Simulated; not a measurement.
The hassium anion Hs- inside a hard spherical wall (all orbitals vanish at R), configuration held at [Rn] 5f14 6d7 7s2 and not refilled when levels cross. All-electron calculation, scalar-relativistic Kohn-Sham, PBEsol, spin-polarised, spherical densities, point nucleus; open shells are filled with parallel spins first (spin-orbit coupling, left out, can overturn this in heavy ions). Program: a radial shooting solver on a logarithmic mesh with Libxc functionals. Eigenvalues in eV for spin up, with the zero of energy where the potential of the charges vanishes at infinity; a dash marks a level that is unbound or too diffuse for the functional's potential to be trusted. A positive occupied level is held by the wall or, in an anion where self-interaction has pushed it up, behind a barrier. The pressure on the wall is -dE/dV.

R (bohr) = 8: E (hartree) -42615.4016; kinetic (hartree) 55451.527; e(6p) -39.134; e(5f) -34.349; e(7s) -1.148; e(6d) 2.062; e(7p, empty) 4.990; e(7d, empty) 9.909; pressure (GPa) 0.408
R (bohr) = 4: E (hartree) -42614.5509; kinetic (hartree) 55455.377; e(6p) -28.699; e(5f) -23.121; e(7s) 9.248; e(6d) 11.741; e(7p, empty) 22.849; e(7d, empty) 44.294; pressure (GPa) 166
R (bohr) = 3.5: E (hartree) -42613.6975; kinetic (hartree) 55458.858; e(6p) -23.498; e(5f) -17.195; e(7s) 16.654; e(6d) 17.362; e(7p, empty) 34.707; e(7d, empty) 62.775; pressure (GPa) 472
R (bohr) = 3: E (hartree) -42611.7266; kinetic (hartree) 55466.794; e(6p) -15.188; e(5f) -7.538; e(7s) 31.396; e(6d) 27.367; e(7p, empty) 57.348; e(7d, empty) 95.023; pressure (GPa) 1560
R (bohr) = 2.5: E (hartree) -42606.4853; kinetic (hartree) 55487.786; e(6p) 0.227; e(5f) 9.901; e(7s) 64.690; e(6d) 47.627; e(7p, empty) 104.98; e(7d, empty) 157.24; pressure (GPa) 6430
R (bohr) = 1.5: E (hartree) -42517.7793; kinetic (hartree) 55810.667; e(6p) 158.16; e(5f) 139.42; e(7s) 431.45; e(6d) 256.49; e(7p, empty) 553.94; e(7d, empty) 672.05; pressure (GPa) 304000

Timing: 6 timed runs behind this took 0.47 to 0.59 s of wall time each (median 0.5 s), on one thread (processor not recorded).
